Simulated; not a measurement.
`F[SiH]1CN1CS` + `[OH][SnH3]` → `SC[O][SnH3]` + `F[SiH]1CN1`  (substitution at a C–N bond)

Gas-phase electronic energies from the program, PBE0-D4/def2-TZVP geometries. CCSD(T)/CBS adds triple-zeta CCSD(T) − MP2 to the extrapolated MP2 energy (def2 sets, frozen cores). Functionals use def2-TZVPP. B3LYP here is the variant with VWN-RPA as its local correlation; programs differ in this. Elements past krypton have def2 core potentials. For Sn outer-core shells are correlated without core-valence functions, which leaves a few kJ/mol of doubt a bond. Each species was taken in one conformer, which may not be the lowest.

```tsv
level	ΔE (kcal/mol)	difference from CCSD(T)/CBS
PBE-D4	4.9	-0.1
r2SCAN-D4	4.5	-0.5
PBE0-D4	5.2	0.2
B3LYP-D4	5.1	0.1
B2PLYP	5.1	0.1
PBE	4.6	-0.4
r2SCAN	4.3	-0.7
PBE0	4.8	-0.2
HF/def2-TZVPP	4.3	-0.7
SCS-MP2/def2-TZVPP	5.8	0.8
CCSD/def2-TZVPP	5.2	0.2
CCSD(T)/def2-TZVPP	5.2	0.2
MP2/def2-QZVPP	6.3	1.3
HF/CBS(def2)	4.4	-0.6
MP2/CBS(def2)	6.1	1.1
CCSD/CBS(def2)	5.0	0.0
CCSD(T)/CBS	5.0	0
```

Largest T1 diagnostic among the species: 0.014.

In def2-TZVPP, CCSD(T) changes the Hartree–Fock value by +0.9 kcal/mol (the triples alone add +0.0 kcal/mol) and MP2 changes it by +2.1 kcal/mol.

CCSD(T)/CBS has its own doubt, a few kJ/mol and more with outer-core shells, so smaller differences from it don't rank the levels.

Wall-clock times of runs on species here (6 to 12 atoms): PBE-D4/def2-TZVPP single point (4 runs), 0.8 to 3 s each on 2 to 4 threads, plus one NVIDIA H100 GPU for one of the runs; CCSD(T)/def2-QZVPP single point, 1.9 min on 4 threads. They ran on various AMD EPYC and Arm Neoverse processors. The hosts and some GPUs were shared, so the times are rough. The program was a development build.
